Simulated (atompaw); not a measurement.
# Pseudopotential generation for Sm: PAW (atompaw), PBE, scalar-relativistic.

atompaw 4.2.0.5 was run on this input:

```
Sm 62
GGA-PBE scalarrelativistic loggrid 2001 logderivrange -5 5 251
6 6 5 4 0 0
6 0 1.75
6 1 0.25
5 2 0
4 3 6
0 0 0
c
c
c
c
v
v
c
c
c
v
v
c
c
v
c
2
3.00 2.20 2.70 2.60
n
n
y
0.6
n
modrrkj vanderbiltortho besselshape
bessel
2.55
3.00
2.45
3.00
3.00
3.00
PWSCFOUT
UPFDX 0.0125d0 UPFXMIN -7.d0 UPFZMESH 62.d0
END
```

Command:

```bash
atompaw < Sm.input > Sm.log
```

Resulting log (summary file):

```
[... start of the log left out ...]
   Valence                  :     -518.33863869039851

 PAW parameters:
       lmax =            2
         rc =    3.0036347465589861
        irc =         1515
   rc_shape =    2.2015287215344426
    rc_vloc =    2.7142556980511103
    rc_core =    2.6064666024534975
   Vloc: truncated form - Vps(r)=A.sin(qr)/r for r<rc
   Projector type: modified RKKJ projectors + Vanderbilt ortho.
   Bessel compensation charge shape zeroed at   2.2015E+00

 Number of basis functions     6
 No.   n  nodes  l      Energy         Cp coeff         Occ
  1    5    4    0   -0.3205445E+01 -0.1019404E+03  0.2000000E+01
  2    6    5    0   -0.2773774E+00 -0.4708233E+04  0.1750000E+01
  3    5    3    1   -0.1732417E+01 -0.7263071E+01  0.6000000E+01
  4    6    4    1   -0.1004173E+00 -0.3307320E+03  0.2500000E+00
  5    5    2    2   -0.1422098E+00  0.4138017E+01  0.0000000E+00
  6  999    3    2    0.6000000E+00  0.8991931E-03  0.0000000E+00

 Eigenvalues of overlap operator (in the basis of projectors):
    1       -7.52578836E+02
    2        3.72763807E-03
    3        1.05025355E+00
    4        1.30270987E+00
    5        1.58328788E+00
    6        1.43510512E+02

The overlap operator has at least one negative eigenvalue!
It might be not positive definite...
Program is stopping.
This probably means that your projectors are too similar
or that your PAW basis is incomplete.
Advice: try to change your input parameters (f.i. : reference energies).
```

The run stopped because the overlap operator built from these waves and projectors is not positive definite.

The run took about 36 s on one core of a shared server CPU.
